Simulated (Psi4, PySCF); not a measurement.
Input for Psi4:
```
memory 2 GB

molecule {
0 1
B     0.90405671    0.00013343   -0.00128492
B    -0.90405671   -0.00013343    0.00128492
H    -0.00015442    0.95045980   -0.00994557
H     1.51159528    0.01074595    1.00347935
H     1.50873984   -0.01030016   -1.00777209
H     0.00015442   -0.95045980    0.00994557
H    -1.50873984    0.01030016    1.00777209
H    -1.51159528   -0.01074595   -1.00347935
}

set {
  basis def2-svpd
  scf_type pk
  puream true
  d_convergence 1e-8
  dft_radial_points 99
  dft_spherical_points 590
}

energy('cam-b3lyp')
print_variables()
```

Problem. Convert this to an input for PySCF.

Solution. This is not unique; one that fits is 
```python
from pyscf import gto, scf, dft

mol = gto.M(
    atom='''
B     0.904057    0.000133   -0.001285
B    -0.904057   -0.000133    0.001285
H    -0.000154    0.950460   -0.009946
H     1.511595    0.010746    1.003479
H     1.508740   -0.010300   -1.007772
H     0.000154   -0.950460    0.009946
H    -1.508740    0.010300    1.007772
H    -1.511595   -0.010746   -1.003479
''',
    basis='def2-svpd',
    charge=0,
    spin=0,
    verbose=4,
)

mf = dft.RKS(mol)
mf.xc = 'camb3lyp'
mf.grids.atom_grid = (99, 590)
mf.grids.prune = None
mf.kernel()
```

Both were run: Psi4 gave -53.186893 Eh and PySCF -53.186893 Eh, 0.000 mEh apart.
